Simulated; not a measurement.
A set of 12 reactions (ligand exchange), with CCSD(T)/CBS values in kJ/mol:

| reaction | ΔE |
| --- | --- |
| `CO[SiH](N)O[SiH3]` + `[NH2][AlH2]` → `[AlH2][NH][SiH3]` + `CO[SiH](N)O` | 53.9 |
| `NB(O[SiH3])O[SiH3]` + `CCO` → `CCO[SiH3]` + `NB(O)O[SiH3]` | 0.3 |
| `[F][Hf]([Cl])([Cl])[Cl]` + `CC(C)N` → `CC(C)[NH][Hf]([Cl])([Cl])[Cl]` + H–F | 83.7 |
| `[BH2][GaH][SiH3]` + `[SiH3][SiH2][SeH]` → `B[Se][SiH2][SiH3]` + `[SiH3][GaH2]` | -96.3 |
| `[BH2][GaH][SiH3]` + `C[O][Al]([OH])[F]` → `C[O][Al]([F])[O][SiH3]` + `[BH2][GaH2]` | -83.0 |
| `N[SiH](O)Cl` + `N[SiH2]N` → `N[SiH2]N[SiH](N)O` + HCl | 22.5 |
| `BBCl` + `C[SeH]` → `C[Se]BCl` + BH₃ | -91.9 |
| `CBBF` + CH₃NH₂ → `CBNC` + `BF` | -177.9 |
| `FC(F)(F)OBCl` + NH₃ → `NBCl` + `OC(F)(F)F` | -18.1 |
| `FC[SiH2]F` + `BN` → `BN[SiH2]F` + `CF` | -80.1 |
| `C[N]([GeH3])BF` + `CC#CO` → `CC#C[O][GeH3]` + `CNBF` | -33.4 |
| `F[SiH2]C(F)Cl` + `N[Si](F)(Cl)Cl` → `F[SiH2]N[Si](F)(Cl)Cl` + `FCCl` | -94.9 |

Gas-phase electronic energies from the program, PBE0-D4/def2-TZVP geometries. CBS: MP2 limit from def2 TZ/QZ plus the TZ coupled-cluster correction, frozen cores. This one scheme is used for every species. Functionals use def2-TZVPP. B3LYP here is the variant with VWN-RPA as its local correlation; programs differ in this. Elements past krypton have def2 core potentials. For Ga, Ge, Hf, Se outer-core shells are correlated without core-valence functions, which leaves a few kJ/mol of doubt a bond. Scalar relativity is left out up to krypton. Each species was taken in one conformer, which may not be the lowest.

Task: Give the mean, mean absolute and largest difference (level minus CCSD(T)/CBS, kJ/mol) for: PBE-D4, r2SCAN-D4, B3LYP-D4, ωB97X-V, B2PLYP, PBE0, B3LYP, MP2/def2-TZVPP, SCS-MP2/def2-TZVPP, CCSD/def2-TZVPP, CCSD(T)/def2-TZVPP, HF/def2-QZVPP, MP2/def2-QZVPP, CCSD/CBS(def2). (An estimate is asked.)

Result: the program gave:
```csv
level,mean,mean absolute,largest
PBE-D4,5.1,7.8,25.1
r2SCAN-D4,2.7,4.4,17.6
B3LYP-D4,1.7,4.0,12.5
ωB97X-V,2.9,4.6,17.5
B2PLYP,0.6,4.5,18.0
PBE0,4.6,8.3,19.7
B3LYP,4.4,8.2,31.5
MP2/def2-TZVPP,-5.4,5.4,-11.4
SCS-MP2/def2-TZVPP,-3.8,4.0,-12.9
CCSD/def2-TZVPP,-0.5,2.2,-5.7
CCSD(T)/def2-TZVPP,-1.5,1.7,-6.0
HF/def2-QZVPP,1.1,14.1,37.5
MP2/def2-QZVPP,-4.6,4.8,-11.3
CCSD/CBS(def2),1.0,2.4,5.2
```

The largest T1 diagnostic in the set is 0.014, for `[F][Hf]([Cl])([Cl])[Cl]` (customary mark 0.02).

CCSD(T)/CBS is a level of theory with its own doubt, and the functionals carry their triple-zeta basis error, so these figures describe this set and don't rank the functionals.

Wall times of runs on species here (2 to 16 atoms): PBE-D4/def2-TZVPP single point (47 runs), 0.2 to 12 s each on 2 to 5 threads, plus one NVIDIA H100 GPU for 5 of the runs; r2SCAN-D4/def2-TZVPP single point (47 runs), 0.5 to 14 s each on 2 to 5 threads, plus one NVIDIA H100 GPU for 5 of the runs; MP2/def2-QZVPP single point (35 runs), 3.4 to 39 s each on 2 to 5 threads, plus one NVIDIA H100 GPU for 7 of the runs; PBE0-D4/def2-TZVP vibrational analysis (41 runs), 1.2 s to 4 min each on 2 to 5 threads, plus one NVIDIA H100 GPU for 2 of the runs. They ran on various AMD EPYC, Arm Neoverse and Intel Xeon processors (where recorded). Some hosts and some GPUs were shared, and the program was a development build.
